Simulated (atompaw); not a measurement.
# Pseudopotential generation for nickel: PAW (atompaw), PBEsol, scalar-relativistic.

nickel, PAW, made with atompaw 4.2.0.5 (PBEsol, scalar-relativistic). Core [Ne], reference 3s2 3p6 3d8 4s2 4p0. Waves: 3s (bound): rc 1.05 bohr; 4s (bound): rc 1.30 bohr; 3p (bound): rc 1.20 bohr; 4p (bound, empty): rc 1.30 bohr; 3d (bound): rc 1.30 bohr; 3d channel at 2.47 Ry: rc 1.30 bohr. Local part: troulliermartins scheme with l = 3 at 0 Ry, radius 0.85 bohr. Core correction: smooth core density matched at 0.80 bohr. Augmentation charge: besselshape compensation charge, radius 1.20 bohr; PAW radius 1.30 bohr; waves and projectors: custom polynom gramschmidtortho.

Calculated quality:

| Property | Result |
| --- | --- |
| Cutoffs needed | 90 Ry and 160 Ry (the cutoffs (Ry, on a coarse ladder) from which the occupation-weighted sum of valence levels, in a spherical-Bessel basis at the reference potential, stays within 10 and 1 mRy of its value at 400 Ry) |
| Ghost test | no extra level below or beside the all-electron valence levels (s, p, d, f tested) (spherical-Bessel basis up to 400 Ry, 20 bohr box) |
| Lowest eigenvalue of the overlap operator | 0.74 (s channel) |
| Overlap eigenvalues printed by atompaw (projector basis) | 0.558, 1.28, 1.93, 9.29, 352, 1.16e+04 |
| Share of each valence orbital outside the PAW sphere | 3s 4 %, 4s 95 %, 3p 7 %, 4p 99 %, 3d 23 % |

Generation and tests took about 8.2 s on one core of a shared server CPU.
